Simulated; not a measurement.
Calculated with an electronic-structure code (gas phase, PBE0-D4/def2-TZVP geometries, no zero-point term in ΔE). CCSD(T)/CBS is the MP2 limit (def2-TZVPP, def2-QZVPP) plus CCSD(T) − MP2 in def2-TZVPP, frozen cores. This one scheme is used for every species. Each species was taken in one conformer, which may not be the lowest.

Consider the redistribution: `S[Si]S` + `BC[SiH2]CC` → `CC[Si]S` + `BC[SiH2]S`.

`S[Si]S`:

Cartesian coordinates in Å:
```
S 0.680 -0.997 -0.520
Si -0.534 0.744 -0.795
S -0.831 1.238 1.271
H 0.822 -1.243 -1.834
H -0.137 0.257 1.878
```

`BC[SiH2]CC`:

Cartesian coordinates in Å:
```
B -1.890 1.116 0.187
C -1.263 0.121 1.162
Si -0.373 -1.186 0.102
C 0.926 -0.423 -1.015
C 1.939 0.447 -0.277
H -2.983 0.925 -0.268
H -1.271 2.066 -0.204
H -0.477 0.528 1.805
H -1.974 -0.464 1.752
H 0.272 -2.143 1.045
H -1.370 -1.937 -0.709
H 1.434 -1.240 -1.539
H 0.417 0.161 -1.790
H 1.455 1.303 0.201
H 2.699 0.842 -0.955
H 2.458 -0.116 0.504
```

`CC[Si]S`:

Z-matrix (Å, degrees):
```
C
C 1 1.525
H 1 1.093 2 111.8
H 1 1.093 2 111.4 3 -120.3
H 1 1.093 2 111.4 3 120.3
Si 2 1.909 1 113.6 3 -179.6
H 2 1.098 1 110.9 3 -58.4
H 2 1.098 1 110.9 3 58.7
S 6 2.136 2 99.6 1 -179.3
H 9 1.348 6 100.8 2 0.1
```

`BC[SiH2]S`:

Z-matrix (Å, degrees):
```
C
Si 1 1.889
B 1 1.535 2 108.0
H 1 1.095 2 103.9 3 -121.6
H 1 1.094 2 104.3 3 122.7
S 2 2.139 1 111.6 3 -173.6
H 2 1.483 1 111.5 3 -58.0
H 2 1.484 1 109.7 3 63.8
H 3 1.197 1 120.6 2 90.2
H 3 1.198 1 120.7 2 -86.1
H 6 1.344 2 94.8 1 -64.3
```

```
     species  CCSD(T)/CBS(def2) energy (Eh)
    `S[Si]S`                    -1085.85683
`BC[SiH2]CC`                     -434.65235
   `CC[Si]S`                     -766.55965
 `BC[SiH2]S`                     -753.93032
```

Problem. Work out ΔE.

Solution. ΔE = (-766.55965) + (-753.93032) − (-1085.85683) − (-434.65235) = 0.01921 Eh = +0.52 eV.

Largest T1 diagnostic among the species: 0.015.

The D4 term adds +0.04 eV with B3LYP and +0.02 eV with PBE0; it sums over pairs of atoms, weighted by their polarisabilities, and B3LYP, whose exchange is more repulsive, gets the larger term. In def2-TZVPP, CCSD(T) changes the Hartree–Fock value by +0.08 eV (the triples alone add +0.02 eV) and MP2 changes it by +0.10 eV.

B3LYP here is the variant with VWN-RPA as its local correlation; programs differ in this.

Wall times of runs on species here (5 to 16 atoms): PBE0-D4/def2-TZVPP single point (4 runs), 1.6 to 6 s each on 2 to 4 threads; MP2/def2-QZVPP single point (2 runs), 33 to 49 s each on 2 to 4 threads; PBE0-D4/def2-TZVP relaxation (4 runs), 9.5 to 67 s each on 2 to 4 threads; PBE0-D4/def2-TZVP vibrational analysis (3 runs), 32 s to 6.8 min each on 2 threads; CCSD(T)/def2-TZVPP single point (4 runs), 11 s to 21 min each on 2 to 4 threads, plus one NVIDIA H100 GPU for one of the runs; CCSD(T)/def2-QZVPP single point (2 runs), 29 s to 11 min each on 2 threads, plus one NVIDIA H100 GPU for one of the runs. The processor was Arm Neoverse V1 (where recorded). Some hosts and some GPUs were shared, so the times are rough. The program was a development build.
